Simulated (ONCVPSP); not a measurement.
**How hard is this Pu ONCV potential?**

```json
{"Element": "Pu (Z = 94)", "Generator": "ONCVPSP 4.0.1", "Type": "optimised norm-conserving Vanderbilt (ONCV)", "Functional": "PBE", "Relativity": "fully relativistic", "Frozen core": "[Xe] 4f14 5d10", "Valence charge": "16", "Reference configuration": "5f6 6s2 6p6 7s1 (charge +1)", "Partial waves": "6s+7s: rc 2.20 bohr, ncon 4, nbas 8, qcut 5.2 1/bohr, 2 projectors; 6p: rc 2.00 bohr, ncon 4, nbas 7, qcut 4.5 1/bohr, 1 projector; d scattering state at 0.28 Ha: rc 2.10 bohr, ncon 4, nbas 8, qcut 5 1/bohr, 3 projectors, debl 0.7 Ha; 5f: rc 1.40 bohr, ncon 5, nbas 10, qcut 13.3 1/bohr, 3 projectors, debl 0.7 Ha", "Local potential": "polynomial inside 1.30 bohr (lpopt 5, dvloc0 6 Ha)", "Core correction": "Teter function fitted to the true core (icmod 2), fcfact 0.4"}
```

Open shells are filled in proportion to 2j + 1.

In the d channel the program set the typed energies aside and used 0.050, 0.750, 1.450 Ha (j = l + 1/2; the other j can differ).

Problem. For each optimised wave give the share of its norm inside rc, the residual kinetic energy above qcut (Ha) and the cutoffs (Ha) for errors of 10, 1, 0.1 and 0.01 mHa per electron.

Solution.

```
               wave  norm inside rc  residual KE  10 mHa  1 mHa  0.1 mHa  0.01 mHa
                 6s           0.942      2.0e-05     7.9   10.4     12.1      20.8
                 7s           0.072      2.1e-05     6.5    9.8     12.1      16.3
           6p j=3/2           0.641      2.2e-03     7.4   16.5     34.7      41.6
           6p j=1/2           0.798      1.8e-03     4.9   16.1     35.3      44.9
d projector 1 j=5/2           0.092      1.2e-05     3.1    4.5      9.6      13.1
d projector 2 j=5/2           0.103      1.0e-04     3.8    5.4     12.7      63.8
d projector 3 j=5/2           0.078      2.6e-04     4.3    7.1     45.0      86.6
d projector 1 j=3/2           0.266      2.6e-05     3.7    5.4     10.5      18.8
d projector 2 j=3/2           0.103      9.2e-05     4.1    5.6     12.1      63.8
d projector 3 j=3/2           0.077      3.5e-04     4.6    7.5     37.6      85.8
           5f j=7/2           0.581      1.1e-07    48.5   60.0     69.2      76.6
f projector 2 j=7/2           0.076      3.0e-08    39.4   52.7     63.9      72.7
f projector 3 j=7/2           0.057      7.1e-08    40.5   54.0     65.4      74.3
           5f j=5/2           0.610      1.2e-07    49.6   61.0     70.1      77.4
f projector 2 j=5/2           0.071      3.6e-08    40.0   53.3     64.4      73.1
f projector 3 j=5/2           0.055      8.3e-08    41.2   54.8     66.0      74.8
```

The occupied waves need 61 Ha and 70 Ha for 1 and 0.1 mHa. Note: ghosts flagged at negative energy: d5/2 at -71.6 eV, d3/2 at -72.3 eV; GHOST(+) flagged for s at 13.2 eV. A true bound ghost makes a file unfit for plane-wave use.

Cost: the ONCVPSP run behind this took 12 s (wall time) on one thread (processor not recorded).
